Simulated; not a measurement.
Calculated with an electronic-structure code (gas phase, PBE0-D4/def2-TZVP geometries, no zero-point term in ΔE). CCSD(T)/CBS is the MP2 limit (def2-TZVPP, def2-QZVPP) plus CCSD(T) − MP2 in def2-TZVPP, frozen cores. DFT in def2-TZVPP. For Ga outer-core shells are correlated without core-valence functions, which leaves a few kJ/mol of doubt a bond. Scalar relativity is left out up to krypton. One conformer a species, not always the lowest. Close contacts that the SMILES don't draw, and that count in the energies: Ga···S 2.62 Å in `S[CH2][GaH2]`; Ga···Cl 2.78 Å in `Cl[SiH2][CH2][GaH2]`.

`BC[SiH2]Cl` + `S[CH2][GaH2]` → `Cl[SiH2][CH2][GaH2]` + `BCS`  (redistribution)

`BC[SiH2]Cl`:

```xyz
10

B    -1.366    0.848    0.115
C    -0.108    0.217    0.738
Si    0.887   -0.657   -0.592
Cl    2.557   -1.490    0.275
H    -2.380    0.220    0.020
H    -1.333    1.956   -0.336
H    -0.320   -0.570    1.468
H     0.595    0.945    1.156
H     1.354    0.288   -1.632
H     0.115   -1.758   -1.212
```

`S[CH2][GaH2]`:

```xyz
8

S    -1.144   -0.941   -0.626
C    -0.649    0.697    0.054
Ga    1.032   -0.172    0.614
H    -0.429   -0.876   -1.762
H    -1.361    0.911    0.850
H    -0.703    1.463   -0.715
H     2.170   -0.274   -0.456
H     1.083   -0.807    2.041
```

`Cl[SiH2][CH2][GaH2]`:

Cartesian coordinates in Å:
```
Cl 0.402 1.708 1.252
Si 0.297 1.107 -0.778
C -0.066 -0.690 -0.694
Ga -0.336 -0.967 1.276
H -0.781 1.941 -1.359
H 1.610 1.490 -1.347
H 0.772 -1.288 -1.055
H -0.967 -0.942 -1.256
H -1.787 -0.814 1.849
H 0.857 -1.545 2.111
```

`BCS`:

Cartesian coordinates in Å:
```
B 0.591 0.073 0.858
C 0.133 -0.284 -0.578
S -1.580 0.038 -1.066
H -0.083 0.726 1.601
H 1.678 -0.282 1.212
H 0.362 -1.334 -0.792
H 0.818 0.281 -1.233
H -1.918 0.782 -0.002
```

```json
{"level": "ωB97X-V", "ΔE (kJ/mol)": "1.2"}
{"level": "B2PLYP", "ΔE (kJ/mol)": "6.8"}
{"level": "PBE", "ΔE (kJ/mol)": "10.6"}
{"level": "r2SCAN", "ΔE (kJ/mol)": "9.6"}
{"level": "PBE0", "ΔE (kJ/mol)": "6.8"}
{"level": "CCSD(T)/def2-TZVPP", "ΔE (kJ/mol)": "5.2"}
{"level": "MP2/def2-QZVPP", "ΔE (kJ/mol)": "6.0"}
{"level": "SCS-MP2/def2-QZVPP", "ΔE (kJ/mol)": "4.5"}
```

Question: What does CCSD(T)/CBS give? (An estimate is asked.)

Answer: Computed: +5.6 kJ/mol. The listed levels differ from it by -4.4, 1.2, 5.0, 4.0, 1.2, -0.4, 0.4, -1.1 kJ/mol.

Largest T1 diagnostic among the species: 0.013.

From PBE to PBE0 (25 % exact exchange), in def2-TZVPP and without D4, ΔE moves by −3.8 kJ/mol. The D4 term adds −3.5 kJ/mol with B3LYP and −1.8 kJ/mol with PBE0; it sums over pairs of atoms, weighted by their polarisabilities, and B3LYP, whose exchange is more repulsive, gets the larger term. In def2-TZVPP, CCSD(T) changes the Hartree–Fock value by +5.9 kJ/mol (the triples alone add +1.7 kJ/mol) and MP2 changes it by +6.6 kJ/mol.

B3LYP here is the variant with VWN-RPA as its local correlation; programs differ in this.

CCSD(T)/CBS has its own doubt, a few kJ/mol and more with outer-core shells, so smaller differences from it don't rank the levels.

Wall-clock times of runs on species here (8 to 10 atoms): PBE0-D4/def2-TZVPP single point (4 runs), 2.2 to 4.5 s each on 2 to 4 threads; wB97X-V/def2-TZVPP single point (4 runs), 6.5 to 13 s each on 2 to 4 threads; MP2/def2-QZVPP single point (4 runs), 12 to 28 s each on 2 to 4 threads; PBE0-D4/def2-TZVP relaxation (4 runs), 24 to 80 s each on 2 to 4 threads; CCSD(T)/def2-TZVPP single point (4 runs), 23 s to 2.4 min each on 2 to 4 threads; PBE0-D4/def2-TZVP vibrational analysis (3 runs), 62 s to 2.9 min each on 2 threads. They ran on Arm Neoverse V1 or Arm Neoverse V2. The hosts were shared with other jobs. The program was a development build.
